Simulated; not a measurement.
Reactions of CH6FGaSi, SMILES `F[CH]([SiH3])[GaH2]`.

Isolated molecules relaxed with PBE0-D4/def2-TZVP; ΔE leaves out vibrations. CBS: MP2 limit from def2 TZ/QZ plus the TZ coupled-cluster correction, frozen cores. Functionals use def2-TZVPP. For Ga outer-core shells are correlated without core-valence functions, which leaves a few kJ/mol of doubt a bond. Scalar relativity is left out up to krypton. One conformer a species, not always the lowest. Close contacts that the SMILES don't draw, and that count in the energies: Ga···Cl 2.52 Å in `B[CH](Cl)[GaH2]`.

```
                                                                   reaction  B2PLYP (kJ/mol)  HF/CBS(def2) (kJ/mol)  ωB97X-V (kJ/mol)  CCSD(T)/CBS(def2) (kJ/mol)
          `F[CH]([SiH3])[GaH2]` + `BSC=C` → `C=[CH][GaH2]` + `BSC(F)[SiH3]`               -2                    -10                -4                          -4
    `F[CH]([SiH3])[GaH2]` + `BC(Cl)BO` → `B[CH](Cl)[GaH2]` + `OBC(F)[SiH3]`              -32                    -15               -28                         -34
`F[CH]([SiH3])[GaH2]` + `BC[SiH2]Cl` → `BC[SiH3]` + `F[CH]([GaH2])[SiH2]Cl`                0                      2                 0                           0
    `F[CH]([SiH3])[GaH2]` + `ClB1NCO1` → `F[CH]([GaH2])[SiH2]Cl` + `B1NCO1`              -15                    -20               -15                         -18
```

Largest T1 diagnostic: 0.014, for `BSC=C`.

Wall times of runs on species here (8 to 11 atoms): PBE0-D4/def2-TZVPP single point (12 runs), 1.4 to 13 s each; wB97X-V/def2-TZVPP single point (12 runs), 4 to 17 s each; CCSD(T)/def2-TZVPP single point (12 runs), 27 s to 9.5 min each; PBE0-D4/def2-TZVP vibrational analysis (9 runs), 51 s to 4.1 min each. They ran on 2 to 4 threads of various AMD EPYC, Arm Neoverse and Intel Xeon processors (where recorded). Some hosts were shared, and the program was a development build.
